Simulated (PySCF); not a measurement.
# NMR data sheet: C$_{7}$H$_{8}$ClOP

| Item | Value |
| --- | --- |
| Formula | C7H8ClOP |
| SMILES | COc1cc(C)cc(Cl)p1 |
| InChI | InChI=1S/C7H8ClOP/c1-5-3-6(8)10-7(4-5)9-2/h3-4H,1-2H3 |
| Point group of the computed structure | C1 |
| Carbon signals | 7 |
| Proton signals | 4 |

Structure with atom numbers: `[CH3:1][O:2][c:3]1[cH:4][c:5]([CH3:6])[cH:7][c:8]([Cl:9])[p:10]1`. Hydrogens are named by the atom that carries them.

[PySCF 2.14: GIAO PBE0/pcSseg-1 shieldings; geometry: GFN2-xTB; equivalent nuclei averaged; a single conformation; no relativistic terms; no solvent model]

δ = σ(ref) − σ, references computed at the same level: 1H and 13C against TMS; H3PO4 for 31P; 17O against H2O.

| carbon | δC, type | δH (multiplicity) | HMBC from (2–3 bonds) | span of the C tensor (ppm) |
| --- | --- | --- | --- | --- |
| C1 | 59.4, CH3 | 4.10 (s) | – | 72 |
| C3 | 206.0, C | – | H(C4), H(C1) | 258 |
| C4 | 125.9, CH | 7.32 (m) | H(C7), H(C6) | 176 |
| C5 | 148.6, C | – | H(C7), H(C4), H(C6) | 225 |
| C6 | 26.0, CH3 | 2.57 (s) | H(C7), H(C4) | 50 |
| C7 | 135.5, CH | 7.64 (m) | H(C4), H(C6) | 186 |
| C8 | 178.3, C | – | H(C7) | 255 |

Other nuclei:
```
atoms  nucleus                                     environment  δ (ppm)  σ (ppm)
  P10      31P  phosphorus bonded to 2 C, in a 6-membered ring    129.3    189.1
   O2      17O                                    ether oxygen    157.7    178.4
```

1. δC 206.0: aromatic carbon bearing oxygen; the electronegative substituent deshields the carbon that carries it.
2. δC 178.3: aromatic carbon bearing chlorine.
3. δC 148.6: substituted aromatic carbon.
4. δC 135.5, 125.9: aromatic CH.
5. δH 4.10: hydrogen on a methyl carbon bonded to O; its carbon carries O, an electronegative neighbour.

Carbons that carry Cl, above all several Cl atoms, come out too deshielded, partly because spin–orbit coupling is missing. Splittings by 31P in the carbon and heteronuclear signals aren't shown, as no couplings were computed. Shifts are as computed. Against solution values, carbons near 30 ppm lie about +3 ppm off and those near 130 ppm about +5 ppm; carbons on Cl a further +6 ppm. Of 1211 compounds with measured shifts, 218 miss one by over three times the rms of a fit or turn the order of signals round; such compounds aren't used in these exercises. Experimental scales use liquid or dissolved standards, which lie at an offset from isolated H2O (liquid H2O: subtract about 36 ppm) and H3PO4. No couplings were computed; multiplicities are counted from neighbouring protons, with m where these are inequivalent, close in shift, in a saturated or five-membered ring or joined by F or P, and br s for small geminal =CH2 splittings.

The PBE0/pcSseg-1 NMR shielding run behind this (18 atoms in its input) took 2.4 min (wall time) on one thread (processor not recorded).
